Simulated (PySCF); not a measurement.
Series: inverted singlet-triplet and singlet-fission chromophores. All species are isolated molecules in the gas phase. Each species was relaxed from one start; no search for lower structures was made at this level. Strings in code marks are SMILES.

Computed with ωB97X-D3(BJ)/def2-SVP // PBE-D3(BJ)/def2-SVP (PySCF). All candidates: neutral, multiplicity 1. Delta-SCF ions had no search for a lower state. Excitations are Tamm–Dancoff values on a coarser integration grid. The basis has no diffuse functions, so Rydberg states are missing or too high.

```
Property                                      Result
-------------------------------------------  -------
vertical ionisation energy (Delta-SCF)       7.66 eV
T1 excitation (TDA)                          0.91 eV
brightest of the four lowest singlets (TDA)  4.19 eV
```

**Question.** Say which member has these values.
A) sesquifulvalene `C1=CC=CC(=C2C=CC=C2)C=C1`
B) azulene `c1ccc2cccc-2cc1`
C) calicene `C1=CC(=C2C=C2)C=C1`
D) pentalene `C1=CC2=CC=CC2=C1`

**Answer.** D, pentalene `C1=CC2=CC=CC2=C1`. The others give azulene `c1ccc2cccc-2cc1`: 7.31 eV, 2.06 eV, 5.87 eV; calicene `C1=CC(=C2C=C2)C=C1`: 7.40 eV, 2.83 eV, 5.27 eV; sesquifulvalene `C1=CC=CC(=C2C=CC=C2)C=C1`: 7.07 eV, 1.65 eV, 3.71 eV
